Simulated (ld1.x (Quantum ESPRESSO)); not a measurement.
# U: excitation energies, all-electron against TM

- Element: uranium (U)
- Generator: ld1.x (Quantum ESPRESSO) 7.5
- Type: norm-conserving Troullier–Martins (Kleinman–Bylander form)
- Functional: LDA (PZ)
- Relativity: scalar-relativistic
- Frozen core: [Xe] 4f14 5d10
- Valence charge: 14
- Reference configuration: 5f4 6s2 6p6 6d0 7s2 7p0
- Partial waves: 6s (bound): rc 1.70 bohr; 6p (bound): rc 2.00 bohr; 6d (bound, empty): rc 3.05 bohr; 5f (bound): rc 1.25 bohr
- Local potential: all-electron potential smoothed inside 2.00 bohr (lloc = -1)
- Core correction: Bessel-smoothed model core inside 0.95 bohr

Occupied shells without a wave of their own: 7s. They enter only through the test configuration that unscreens the potential, and ld1.x also counts them in the model core charge.

Energies are relative to the spin-unpolarised reference configuration 5f4 6s2 6p6 6d0 7s2 7p0; without spin polarisation the order of configurations can differ from experiment. Spin-polarised rows fill each open shell by Hund’s rule, majority spin first.

ld1.x takes every shell without a wave as core, so the model core holds the 7s electrons as well and exchange and correlation see them twice. This cancels in the reference configuration, but the file is broken for other ones, and its errors say nothing about a proper core correction.

```csv
valence configuration,charge,ΔE all-electron (eV),error AE − PS (meV)
5f3 6s2 6p6 6d1 7s2 7p0,0,0.091,-2.4
5f3 6s2 6p6 6d1 7s1 7p0,+1,7.023,-180
5f3 6s2 6p6 6d1 7s0 7p0,+2,19.368,-683
5f3 6s2 6p6 6d1 7s1.5 7p0,+0.5,2.911,-59
5f2 6s2 6p6 6d2 7s2 7p0,0,2.252,-116
5f3 6s2 6p6 6d1 7s1 7p1,0,3.372,-78
5f3 6s2 6p6 6d2 7s0 7p0,+1,8.598,-385
5f4 6s2 6p6 6d0 7s2 7p0 (spin-polarised),0,-1.639,-7.7
5f3 6s2 6p6 6d1 7s2 7p0 (spin-polarised),0,-1.247,-7.5
```

Time and hardware: the calculation behind this needed 3.3 s of wall time on one thread (processor not recorded).
